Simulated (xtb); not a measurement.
Relaxation of germylsilane in the triplet state, not its singlet ground state (intended: bonds 3 Ge–H, 1 Ge–Si, 3 H–Si; torsions set: H3-Si1-Ge2-H6 = 60 deg). Method: GFN2-xTB as run in xtb.

```bash
xtb start.xyz --gfn 2 --chrg 0 --uhf 2 --ohess vtight --cycles 600 --iterations 500
```

```xyz
8

Si    -0.046333    -0.855687     0.864889
Ge     0.038313     0.781392    -0.788970
H      1.102222    -0.724950     1.762250
H     -1.273814    -0.728213     1.649255
H     -0.015858    -2.184111     0.251359
H      1.259351     0.746300    -1.666627
H     -1.089899     0.766713    -1.779023
H      0.025854     2.198731    -0.293078
```

Output:

```
   -------------------------------------------------
          |                Calculation Setup                |
           -------------------------------------------------

          program call               : xtb start.xyz --gfn 2 --chrg 0 --uhf 2 --ohess vtight --cycles 600 --iterations 500
          coordinate file            : start.xyz


           -------------------------------------------------
          |                 G F N 2 - x T B                 |
           -------------------------------------------------

        Reference                      10.1021/acs.jctc.8b01176
      * Hamiltonian:
        H0-scaling (s, p, d)           1.850000    2.230000    2.230000
        zeta-weighting                 0.500000
      * Dispersion:
        s8                             2.700000
        a1                             0.520000
        a2                             5.000000
        s9                             5.000000
      * Repulsion:
        kExp                           1.500000    1.000000
        rExp                           1.000000
      * Coulomb:
        alpha                          2.000000
        third order                    shell-resolved
        anisotropic                    true
        a3                             3.000000
        a5                             4.000000
        cn-shift                       1.200000
        cn-exp                         4.000000
        max-rad                        5.000000


          ...................................................
          :                      SETUP                      :
          :.................................................:
          :  # basis functions                  26          :
          :  # atomic orbitals                  24          :
          :  # shells                           12          :
          :  # electrons                        14          :
          :  max. iterations                   500          :
          :  Hamiltonian                  GFN2-xTB          :
          :  restarted?                      false          :
          :  GBSA solvation                  false          :
          :  PC potential                    false          :
          :  electronic temp.          300.0000000     K    :
          :  accuracy                    1.0000000          :
          :  -> integral cutoff          0.2500000E+02      :
          :  -> integral neglect         0.1000000E-07      :
          :  -> SCF convergence          0.1000000E-05 Eh   :
          :  -> wf. convergence          0.1000000E-03 e    :
          :  Broyden damping             0.4000000          :
          :  net charge                          0          :
          :  unpaired electrons                  2          :
          ...................................................

 iter      E             dE          RMSdq      gap      omega  full diag
   1     -6.4541772 -0.645418E+01  0.809E+00    0.01       0.0  T
   2     -6.4617706 -0.759337E-02  0.755E+00    0.00       1.0  T
   3     -6.5302781 -0.685075E-01  0.445E+00    0.01       1.0  T
   4     -6.5459821 -0.157040E-01  0.275E+00    0.01       1.0  T
   5     -6.5411336  0.484849E-02  0.194E+00    0.01       1.0  T
   6     -6.5626252 -0.214916E-01  0.875E-01    0.01       1.0  T
   7     -6.5644194 -0.179414E-02  0.694E-01    0.02       1.0  T
   8     -6.5644227 -0.329712E-05  0.695E-01    0.02       1.0  T
   9     -6.5642709  0.151812E-03  0.764E-01    0.01       1.0  T
  10     -6.5644365 -0.165607E-03  0.201E-01    0.00       1.0  T
  11     -6.5644632 -0.267799E-04  0.140E-01    0.01       1.0  T
  12     -6.5644888 -0.255917E-04  0.670E-02    0.01       1.0  T
  13     -6.5644834  0.539170E-05  0.707E-02    0.01       1.0  T
  14     -6.5644881 -0.467722E-05  0.325E-02    0.00       1.1  T
  15     -6.5644888 -0.695379E-06  0.965E-03    0.00       3.7  T
  16     -6.5644887  0.818337E-07  0.603E-03    0.00       5.9  T
  17     -6.5644888 -0.983833E-07  0.228E-03    0.00      15.5  T
  18     -6.5644889 -0.167184E-07  0.434E-04    0.00      81.4  T
  19     -6.5644889 -0.912808E-10  0.117E-04    0.00     303.3  T

   *** convergence criteria satisfied after 19 iterations ***

         #    Occupation            Energy/Eh            Energy/eV
      -------------------------------------------------------------
         1        2.0000           -0.6819211             -18.5560
         2        2.0000           -0.6065385             -16.5048
         3        2.0000           -0.4442878             -12.0897
         4        2.0000           -0.4441579             -12.0862
         5        2.0000           -0.4167705             -11.3409
         6        2.0000           -0.4166926             -11.3388
         7        1.0000           -0.3822047             -10.4003
         8        0.5204           -0.1793758              -4.8811 (HOMO)
         9        0.4796           -0.1792204              -4.8768 (LUMO)
[...]
 Mol. C8AA /au·bohr⁸  :      89377.449546
 Mol. α(0) /au        :         78.558402


Wiberg/Mayer (AO) data.
largest (>0.10) Wiberg bond orders for each atom

 ---------------------------------------------------------------------------
     #   Z sym  total        # sym  WBO       # sym  WBO       # sym  WBO
 ---------------------------------------------------------------------------
     1  14 Si   2.974 --     4 H    0.898     3 H    0.892     5 H    0.891
                             2 Ge   0.257
     2  32 Ge   2.875 --     8 H    0.868     6 H    0.867     7 H    0.851
                             1 Si   0.257
     3   1 H    0.992 --     1 Si   0.892
     4   1 H    0.992 --     1 Si   0.898
     5   1 H    0.992 --     1 Si   0.891
     6   1 H    0.984 --     2 Ge   0.867
     7   1 H    0.981 --     2 Ge   0.851
     8   1 H    0.984 --     2 Ge   0.868
 ---------------------------------------------------------------------------

Topologies differ in total number of bonds
Writing topology from bond orders to xtbtopo.mol

molecular dipole:
                 x           y           z       tot (Debye)
 q only:       -0.138      -0.225       0.494
   full:       -0.241      -0.141       0.369       1.177
molecular quadrupole (traceless):
                xx          xy          yy          xz          yz          zz
 q only:        1.062      -0.571      -0.011       0.681       0.452      -1.051
  q+dip:        1.207      -0.734       0.214       1.050       0.765      -1.421
   full:        1.965      -0.410       0.074       0.225       1.375      -2.039

           -------------------------------------------------
          |                Geometry Summary                 |
           -------------------------------------------------

      molecular mass/u    :      106.7606934
   center of mass at/Å    :       -0.1547815       0.3473609      -0.5820682
  moments of inertia/u·Å² :        0.9947833E+01   0.2259516E+03   0.2278484E+03
rotational constants/cm⁻¹ :        0.1694604E+01   0.7460726E-01   0.7398619E-01

 * 5 selected distances

     #   Z          #   Z                                           value/Å
     1  14 Si       3   1 H                                       1.4614906
     1  14 Si       4   1 H                                       1.4610560 (min)
     1  14 Si       5   1 H                                       1.4616659
     2  32 Ge       6   1 H                                       1.5502749 (max)
     2  32 Ge       8   1 H                                       1.5501819

 * 2 distinct bonds (by element types)

   Z      Z             #   av. dist./Å        max./Å        min./Å
   1 H   14 Si          3     1.4614042     1.4616659     1.4610560
   1 H   32 Ge          2     1.5502284     1.5502749     1.5501819

           -------------------------------------------------
          |               Frequency Printout                |
           -------------------------------------------------
 projected vibrational frequencies (cm⁻¹)
eigval :       -0.00    -0.00     0.00     0.00     0.00     0.00
eigval :       63.31    79.88   130.43   177.00   288.73   333.39
eigval :      654.85   762.19   765.06   778.01   823.22   827.87
Molecule has no symmetry elements
It seems to be the C1 point group
eigval :     1381.76  1616.09  1704.96  2252.66  2265.21  2273.36
 reduced masses (amu)
   1: 20.23   2: 34.75   3: 42.67   4: 63.95   5: 58.19   6: 23.67   7: 18.50   8:  5.29
   9: 18.84  10:  2.00  11:  3.33  12:  3.77  13:  3.02  14:  2.15  15:  2.06  16:  2.13
  17:  1.68  18:  2.98  19:  1.40  20:  1.93  21:  2.15  22:  1.25  23:  2.19  24:  2.16
 IR intensities (km·mol⁻¹)
   1:  1.37   2:  0.04   3:  0.10   4:  0.03   5:  0.02   6:  0.58   7:  0.31   8:  1.48
   9:  1.16  10:  0.37  11:  5.27  12: 12.58  13:189.59  14: 66.60  15:129.10  16:354.90
  17:167.40  18:393.55  19:435.00  20:913.81  21:712.49  22: 17.45  23:438.96  24:435.14
 Raman intensities (Ä⁴*amu⁻¹)
   1:  0.00   2:  0.00   3:  0.00   4:  0.00   5:  0.00   6:  0.00   7:  0.00   8:  0.00
   9:  0.00  10:  0.00  11:  0.00  12:  0.00  13:  0.00  14:  0.00  15:  0.00  16:  0.00
  17:  0.00  18:  0.00  19:  0.00  20:  0.00  21:  0.00  22:  0.00  23:  0.00  24:  0.00
 output can be read by thermo (or use thermo option).
 writing <g98.out> molden fake output.
 recommended (thermochemical) frequency scaling factor: 1.0
           -------------------------------------------------
          |             Thermodynamic Functions             |
           -------------------------------------------------

c1  symmetry found (for desy threshold:  0.10E+00) used in thermo

          ...................................................
          :                      SETUP                      :
          :.................................................:
          :  # frequencies                          18      :
          :  # imaginary freq.                       0      :
          :  linear?                             false      :
          :  only rotor calc.                    false      :
          :  symmetry                               c1      :
          :  rotational number                       1      :
          :  scaling factor                  1.0000000      :
          :  rotor cutoff                   50.0000000 cm⁻¹ :
          :  imag. cutoff                  -20.0000000 cm⁻¹ :
          :.................................................:

    mode    ω/cm⁻¹     T·S(HO)/kcal·mol⁻¹    T·S(FR)/kcal·mol⁻¹   T·S(vib)
   ------------------------------------------------------------------------
       1     63.31    -1.29730 ( 72.00%)    -0.98611 ( 28.00%)    -1.21016
       2     79.88    -1.16095 ( 86.69%)    -0.91736 ( 13.31%)    -1.12853
       3    130.43    -0.87645 ( 97.89%)    -0.77225 (  2.11%)    -0.87424
       4    177.00    -0.70358 ( 99.37%)    -0.68188 (  0.63%)    -0.70345
       5    288.73    -0.44167 ( 99.91%)    -0.53698 (  0.09%)    -0.44176
   ------------------------------------------------------------------------

   temp. (K)  partition function   enthalpy   heat capacity  entropy
                                   cal/mol     cal/K/mol   cal/K/mol   J/K/mol
 298.15  VIB   86.2                 2650.650     15.064     17.338
         ROT  0.547E+05              888.752      2.981     24.660
         INT  0.471E+07             3539.402     18.045     41.998
         TR   0.107E+28             1481.254      4.968     39.895
         TOT                        5020.6559    23.0130    81.8926   342.6386

       T/K    H(0)-H(T)+PV         H(T)/Eh          T*S/Eh         G(T)/Eh
   ------------------------------------------------------------------------
    298.15    0.800092E-02    0.471353E-01    0.389098E-01    0.822550E-02
   ------------------------------------------------------------------------

         :::::::::::::::::::::::::::::::::::::::::::::::::::::
         ::                  THERMODYNAMIC                  ::
         :::::::::::::::::::::::::::::::::::::::::::::::::::::
         :: total free energy          -6.581465118387 Eh   ::
         ::.................................................::
         :: total energy               -6.589690619853 Eh   ::
         :: zero point energy           0.039134395004 Eh   ::
         :: G(RRHO) w/o ZPVE           -0.030908893538 Eh   ::
         :: G(RRHO) contrib.            0.008225501466 Eh   ::
         :::::::::::::::::::::::::::::::::::::::::::::::::::::

optimized geometry written to: xtbopt.xyz


           -------------------------------------------------
          | TOTAL ENERGY               -6.589690619853 Eh   |
          | TOTAL ENTHALPY             -6.542555300452 Eh   |
          | TOTAL FREE ENERGY          -6.581465118387 Eh   |
          | GRADIENT NORM               0.000608815043 Eh/α |
          | HOMO-LUMO GAP               2.992117574043 eV   |
           -------------------------------------------------
```

xtb reports convergence, with a final gradient norm of 0.00061 Eh/bohr, but the triplet did not keep the intended bonds: the Si–Ge bond broke (Wiberg bond order 0.257). The final energy and frequencies belong to a loosely bound pair of SiH3 and GeH3 radicals, not to intact germylsilane.
